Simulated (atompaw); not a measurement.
How hard is this niobium PAW (atompaw) potential?

atompaw 4.2.0.5 input, output lines left out:

```
Nb 41
GGA-PBE scalarrelativistic loggrid 1500 logderivrange -3 5 201
5 5 4 0 0 0
5 0 0
5 1 0
4 2 3
0 0 0
c
c
c
c
v
c
c
c
v
c
v
2
3.00 2.90 2.45 1.85
y
2.35
n
y
-0.6
n
y
-0.9
n
custom rrkj gramschmidtortho besselshape
3 0.5 troulliermartins
2.85
3.00
3.00
3.00
1.45
1.45
```

The pseudo-atom Hamiltonian at the reference potential is diagonalised in spherical Bessel functions j_l(qr) that vanish at 20 bohr, with q² up to the cutoff. All-electron valence levels (Ry): 5s -1.2436, 5p -0.8981, 4d -1.4038.

Question: How do the lowest levels (Ry) of each channel move with the cutoff, and are there ghosts?

Answer:

```csv
cutoff (Ry),s #1,s #2,p #1,p #2,p #3,d #1,f #1,Σ f·Δε (mRy)
8,-5.5651,-1.2434,-0.8981,-0.3831,-0.3230,-1.0170,-0.3120,1160.1
10,-6.6344,-1.2435,-1.0737,-0.8979,-0.3831,-1.0949,-0.3130,926.5
15,-7.3611,-1.2436,-2.1125,-0.8981,-0.3831,-1.2298,-0.3148,521.8
18,-7.4559,-1.2436,-2.3009,-0.8981,-0.3831,-1.3022,-0.3154,304.6
21,-7.4706,-1.2436,-2.4092,-0.8981,-0.3831,-1.3364,-0.3158,202.1
30,-7.4743,-1.2436,-2.5010,-0.8981,-0.3831,-1.3845,-0.3163,57.7
35,-7.4752,-1.2436,-2.5046,-0.8981,-0.3831,-1.3964,-0.3163,22.0
40,-7.4763,-1.2436,-2.5048,-0.8981,-0.3831,-1.4015,-0.3163,6.8
45,-7.4767,-1.2436,-2.5048,-0.8981,-0.3831,-1.4028,-0.3163,2.7
55,-7.4769,-1.2436,-2.5052,-0.8981,-0.3831,-1.4036,-0.3163,0.5
60,-7.4769,-1.2436,-2.5053,-0.8981,-0.3831,-1.4036,-0.3163,0.5
400,-7.4769,-1.2436,-2.5053,-0.8981,-0.3831,-1.4037,-0.3163,0.0
```

Result: ghost states, extra bound levels that the all-electron valence spectrum of the same l lacks: s at -101.7 eV, p at -34.1 eV (a true bound ghost makes a file unfit for plane-wave use); 10 mRy is reached at 40 Ry and 1 mRy at 50 Ry.

Timing: the atompaw run behind this took 3.5 s on one thread (processor not recorded).
